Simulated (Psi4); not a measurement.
Cl2Pb (SMILES [Cl][Pb][Cl]), singlet, at a GFN2-xTB geometry (such geometries of metal compounds can be far from the true shape) (core potentials on Pb); M06-L/def2-SVP run with Psi4.

Starting point, a job that works:

Input for Psi4:
```
memory 2 GB

molecule mol {
0 1
Pb
Cl 1 2.481307
Cl 1 2.481307 2 100.788586
}

set basis def2-svp
set reference rks

energy('m06-l')
print_variables()
```

It converges to -1113.22705 Eh.

Edit:
```diff
 set reference rks
+set maxiter 2
```

**Question.** What happens when this is run?

**Answer.** maxiter is too small. The run doesn't converge: `Could not converge SCF iterations in 2 iterations.`.

Edit:
```diff
 set reference rks
+set scf_type conv
```

**Question.** What happens when this is run?

**Answer.** scf_type has a value that isn't offered. The program stops before any SCF cycle: `Fatal Error: CONV is not a valid choice`.

Edit:
```diff
-set basis def2-svp
+set basis 6-311g**
 set reference rks
```

**Question.** Predict the outcome of the edited job.

**Answer.** 6-311G** has no functions for one of the elements. The program stops before any SCF cycle: `psi4.driver.qcdb.exceptions.BasisSetNotFound: BasisSet::construct: Unable to find a basis set for atom 1 for key BASIS among:`.

Edit:
```diff
 Cl 1 2.481307 2 100.788586
+symmetry d2h
 }
```

**Question.** What happens when this is run?

**Answer.** A point group was forced that the molecule lacks. The program stops before any SCF cycle: `Fatal Error: User specified point group (D2h) is not a subgroup of the highest`.
